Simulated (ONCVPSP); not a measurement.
**Pseudopotential generation for lawrencium (Lr): ONCV, LDA (Perdew-Zunger), fully relativistic.**

```
Element                 : lawrencium
Generator               : ONCVPSP 4.0.1
Type                    : optimised norm-conserving Vanderbilt (ONCV)
Functional              : LDA (Perdew-Zunger)
Relativity              : fully relativistic
Frozen core             : [Xe] 4f14 5d10
Valence charge          : 25
Reference configuration : 5f14 6s2 6p6 7s2 7p1
Partial waves           : 6s+7s: rc 1.85 bohr, ncon 5, nbas 9, qcut 8.1 1/bohr, 2 projectors; 6p+7p: rc 2.40 bohr, ncon 4, nbas 7, qcut 4.5 1/bohr, 2 projectors; d scattering state at 0.41 Ha: rc 2.15 bohr, ncon 4, nbas 7, qcut 5.3 1/bohr, 2 projectors, debl 2.5 Ha; 5f: rc 1.30 bohr, ncon 5, nbas 10, qcut 14.2 1/bohr, 2 projectors, debl 1 Ha
Local potential         : polynomial inside 1.25 bohr (lpopt 5, dvloc0 1 Ha)
Core correction         : Teter function, fcfact 5, rcfact 1.4
```

Open shells are filled in proportion to 2j + 1.

Q: Does this generation succeed?

A: No. ONCVPSP 4.0.1 stopped with "ERROR pspot: first pseudo wave function has node, program will stop": the optimised pseudo-wave of the first projector has a node, so the radial equation cannot be inverted for a potential. It happened in the s channel.

Time and hardware: the ONCVPSP run behind this lasted 0.27 s of wall time on one thread (processor not recorded).
